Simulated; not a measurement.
Results of a calculation; reference values are marked as such.
Neutral tennessine, 117 electrons, occupied as [Rn] 5f14 6d8 7s2 7p5 7d2 (a chosen configuration; the ground configuration is not known).

Code: a radial shooting solver on a logarithmic mesh with Libxc functionals. Model: scalar-relativistic Kohn-Sham, BP86, spin-polarised, spherical densities, finite nucleus; open shells are filled with parallel spins first (spin-orbit coupling, left out, can overturn this in heavy ions); Fermi nuclear charge, rms radius 6.13 fm (estimated from 0.836 A^(1/3) + 0.57 fm).

Energy parts (hartree):
| part | energy |
|---|---|
| total | -52890.0713 |
| kinetic | 73099.5137 |
| electron-nucleus | -143641.8689 |
| Hartree | 18399.0041 |
| exchange-correlation | -746.7203 |

Orbitals (lengths in bohr, moments of r in powers of bohr; <r^-3> diverges for s and p1/2; r(90%) holds 90 % of the orbital's charge):
orbital  occ.  eigenvalue (hartree)   <1/r>       <r>  <r^-3>  r(90%)
1s up       1             -7986.034   211.7  0.008966       -  0.0173
1s down     1             -7986.034   211.7  0.008966       -  0.0173
2s up       1             -1664.558   49.91   0.03774       -  0.0601
2s down     1             -1664.553   49.91   0.03774       -  0.0601
2p up       3             -1206.931   33.38   0.03920  144500  0.0647
2p down     3             -1206.926   33.38   0.03920  144500  0.0647
3s up       1             -451.8726   17.51   0.09922       -   0.147
3s down     1             -451.8699   17.51   0.09922       -   0.147
3p up       3             -330.5833   13.09    0.1105   38810   0.166
3p down     3             -330.5807   13.09    0.1105   38810   0.166
3d up       5             -263.8434   11.66    0.1026    3164   0.159
3d down     5             -263.8392   11.66    0.1026    3164   0.159
4s up       1             -132.8746   7.610    0.2115       -   0.303
4s down     1             -132.8697   7.610    0.2115       -   0.303
4p up       3             -93.71969   5.986    0.2416   11490   0.348
4p down     3             -93.71545   5.986    0.2416   11490   0.348
4d up       5             -68.38788   5.323    0.2499   889.0   0.367
4d down     5             -68.38289   5.323    0.2499   889.0   0.367
4f up       7             -45.78040   4.945    0.2361   208.6   0.358
4f down     7             -45.77559   4.945    0.2361   208.6   0.358
5s up       1             -36.82286   3.622    0.4141       -   0.582
5s down     1             -36.81241   3.622    0.4141       -   0.582
5p up       3             -23.63341   2.892    0.4852    3401   0.685
5p down     3             -23.62411   2.891    0.4852    3400   0.685
5d up       5             -14.23552   2.478    0.5438   236.4   0.780
5d down     5             -14.22612   2.478    0.5437   236.4   0.780
6s up       1              -8.18002   1.697    0.8201       -    1.15
6s down     1              -8.15063   1.702    0.8187       -    1.14
5f up       7              -5.76209   2.069    0.6244   43.17   0.929
5f down     7              -5.74824   2.071    0.6236   43.26   0.927
6p up       3              -4.37065   1.308     1.017   783.2    1.43
6p down     3              -4.32125   1.311     1.015   788.9    1.43
6d up       5              -1.66226  0.9935     1.305   40.25    1.88
6d down     3              -1.60485  0.9936     1.306   40.32    1.89
7s up       1              -1.30161  0.7346     1.776       -    2.51
7s down     1              -1.25267  0.7321     1.779       -    2.51
7p up       3              -0.49012  0.5103     2.483   114.6    3.58
7p down     2              -0.44688  0.5094     2.486   114.0    3.59
7d up       2              -0.05319  0.2518     5.024   1.877    7.86

The highest occupied level is 7d up at -1.447 eV. Spin moment in Bohr magnetons: 5.

Time and hardware: the run behind this took 0.4 s of wall time on one thread (processor not recorded).
